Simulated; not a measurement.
All-electron atom: Cm+ in [Rn] 5f7 7s2 (the NIST ground configuration). Calculated with a radial shooting solver on a logarithmic mesh with Libxc functionals: Dirac Kohn-Sham, XLYP, spin-unpolarised, spherical densities, finite nucleus; open shells are shared between the two j in proportion to 2j + 1; Fermi nuclear charge, rms radius 5.8153 fm.

Unscreened Slater integrals over Kohn-Sham orbitals (cm^-1). Large and small components are both included. Empty in this configuration: 6d3/2.

\begin{tabular}{lr}
integral & value \\ \hline
F0(7s1/2,7s1/2) & 56685 \\
F0(7s1/2,5f7/2) & 71349 \\
G3(7s1/2,5f7/2) & 4546.4 \\
F0(7s1/2,5f5/2) & 71548 \\
G3(7s1/2,5f5/2) & 4258.4 \\
F0(7s1/2,6p3/2) & 68792 \\
G1(7s1/2,6p3/2) & 8623.7 \\
F0(7s1/2,6d3/2) & 62811 \\
G2(7s1/2,6d3/2) & 23662 \\
F0(5f7/2,5f7/2) & 161730 \\
F2(5f7/2,5f7/2) & 79373 \\
F4(5f7/2,5f7/2) & 51488 \\
F6(5f7/2,5f7/2) & 37679 \\
F0(5f7/2,5f5/2) & 164090 \\
F2(5f7/2,5f5/2) & 80628 \\
F4(5f7/2,5f5/2) & 52343 \\
G2(5f7/2,5f5/2) & 80518 \\
G4(5f7/2,5f5/2) & 52286 \\
G6(5f7/2,5f5/2) & 38282 \\
F0(5f7/2,6p3/2) & 127910 \\
F2(5f7/2,6p3/2) & 55960 \\
G2(5f7/2,6p3/2) & 36835 \\
G4(5f7/2,6p3/2) & 27083 \\
F0(5f7/2,6d3/2) & 92840 \\
F2(5f7/2,6d3/2) & 30294 \\
G3(5f7/2,6d3/2) & 13585 \\
G5(5f7/2,6d3/2) & 10108 \\
F0(5f5/2,5f5/2) & 166540 \\
F2(5f5/2,5f5/2) & 81998 \\
F4(5f5/2,5f5/2) & 53290 \\
F0(5f5/2,6p3/2) & 128970 \\
F2(5f5/2,6p3/2) & 55543 \\
G2(5f5/2,6p3/2) & 35403 \\
G4(5f5/2,6p3/2) & 26211 \\
F0(5f5/2,6d3/2) & 93252 \\
F2(5f5/2,6d3/2) & 29608 \\
G1(5f5/2,6d3/2) & 17294 \\
G3(5f5/2,6d3/2) & 12737 \\
F0(6p3/2,6p3/2) & 113200 \\
F2(6p3/2,6p3/2) & 61757 \\
F0(6p3/2,6d3/2) & 87620 \\
F2(6p3/2,6d3/2) & 41533 \\
G1(6p3/2,6d3/2) & 47040 \\
G3(6p3/2,6d3/2) & 29160 \\
F0(6d3/2,6d3/2) & 74523 \\
F2(6d3/2,6d3/2) & 38789 \\
\end{tabular}

Cost: the calculation behind this needed 0.22 s of wall time on one thread of Arm Neoverse V2. The host was shared with other jobs, which can slow a run.
